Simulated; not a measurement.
Program: an electronic-structure code.

input.yaml

```yaml
crystal:
  periodic: [false, false, false]
  atoms:
    - { symbol: Ti, position_ang: [0.000463, 0.0, 0.000478] }
    - { symbol: Cl, position_ang: [0.000188, 0.0, 2.166851] }
    - { symbol: Cl, position_ang: [2.04303, 0.0, -0.721403] }
    - { symbol: Cl, position_ang: [-1.02069, 1.768839, -0.721763] }
    - { symbol: Cl, position_ang: [0.150463, 0.1, 0.000478] }
basis:
  gaussian: { orbitals: def2-SVP }
hamiltonian:
  xc: r2scan
md:
  timestep: 2.0
  n_steps: 25
  ensemble: nve_milne
  temperature: 2000.0
  initial_velocities: maxwell_boltzmann
  seed: 216503
```

Run as:

```bash
$ dft run input.yaml --threads 2 --pin off --max-ram 3072MiB --backend cpu --events-out ev --progress --plain --runs-dir out
```

**Question.** What happens when this is run, and what is wrong with the input?

**Answer.** The last atom was typed 0.18 Å from the first. The program accepted the input, but its numbers aren't properties of this system. The calculation hadn't finished when its time ran out.

```
md step     0: t =     0.00 fs  T =  2000.0 K  F+E_penalty+E_count = -63403.44697826 eV  E_kin = 0.775560 eV  conserved = -63402.67141826 eV  (48 SCF iters)
Error: SIGTERM received: run cancelled behind 92 evaluations of the mean field
```

Run time: the r2SCAN/def2-SVP dynamics run behind this (5 atoms in its input) was stopped at its time limit after 90 s of wall time on 2 threads of Arm Neoverse V2, with a peak memory of 0.24 GiB. The host was shared, and the program was a development build.
